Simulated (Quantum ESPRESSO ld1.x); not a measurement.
Values are calculated unless marked as measured or tabulated.
U XXXII, configuration [Kr] 4d10 4f14 5s1 (the NIST ground configuration).

Code: ld1.x of Quantum ESPRESSO 7.5. Model: scalar-relativistic Kohn-Sham, LDA (Slater exchange, Perdew-Zunger correlation), spin-polarised, spherical densities, point nucleus; open shells are filled with parallel spins first.

Energy parts (Ry):
| part | energy |
|---|---|
| total | -55054.931 |
| kinetic | 64947.364 |
| electron-nucleus | -135389.707 |
| Hartree | 16233.346 |
| exchange-correlation | -845.933 |

Orbitals (lengths in bohr, moments of r in powers of bohr; <r^-3> diverges for s and p1/2; r(max) is where P^2 peaks):
| orbital | occ. | eigenvalue (Ry) | <r^-3> | <r^4> | <r^2> | r(max) |
|---|---|---|---|---|---|---|
| 1s up | 1 | -8595.77 | - | 1.954e-07 | 0.0002615 | 0.0081 |
| 1s down | 1 | -8595.73 | - | 1.954e-07 | 0.0002615 | 0.0081 |
| 2s up | 1 | -1661.46 | - | 0.00002674 | 0.003906 | 0.048 |
| 2s down | 1 | -1661.44 | - | 0.00002674 | 0.003906 | 0.048 |
| 2p up | 3 | -1391.35 | 47550 | 0.00002437 | 0.003494 | 0.041 |
| 2p down | 3 | -1391.33 | 47550 | 0.00002437 | 0.003494 | 0.041 |
| 3s up | 1 | -467.595 | - | 0.0009397 | 0.02497 | 0.136 |
| 3s down | 1 | -467.574 | - | 0.0009397 | 0.02497 | 0.136 |
| 3p up | 3 | -392.584 | 11570 | 0.001119 | 0.02676 | 0.140 |
| 3p down | 3 | -392.563 | 11570 | 0.001119 | 0.02676 | 0.140 |
| 3d up | 5 | -327.899 | 1288 | 0.0008601 | 0.02224 | 0.113 |
| 3d down | 5 | -327.879 | 1288 | 0.0008601 | 0.02224 | 0.113 |
| 4s up | 1 | -165.369 | - | 0.01835 | 0.1136 | 0.303 |
| 4s down | 1 | -165.333 | - | 0.01833 | 0.1135 | 0.303 |
| 4p up | 3 | -140.573 | 3124 | 0.02496 | 0.1315 | 0.323 |
| 4p down | 3 | -140.529 | 3126 | 0.02490 | 0.1314 | 0.323 |
| 4d up | 5 | -115.823 | 321.1 | 0.02994 | 0.1408 | 0.326 |
| 4d down | 5 | -115.770 | 321.5 | 0.02982 | 0.1406 | 0.326 |
| 4f up | 7 | -89.7495 | 73.73 | 0.03009 | 0.1335 | 0.280 |
| 4f down | 7 | -89.6952 | 73.86 | 0.02989 | 0.1331 | 0.280 |
| 5s up | 1 | -79.7316 | - | 0.2287 | 0.4116 | 0.603 |
| 5s down | 0 | -79.4888 | - | 0.2281 | 0.4109 | 0.603 |

The highest occupied level is 5s up at -1084.8 eV. Spin moment in Bohr magnetons: 1. The density falls to 0.001 e/bohr^3 at r = 1.25 bohr.

The calculation behind this needed 0.8 s (wall time) on one thread (processor not recorded).
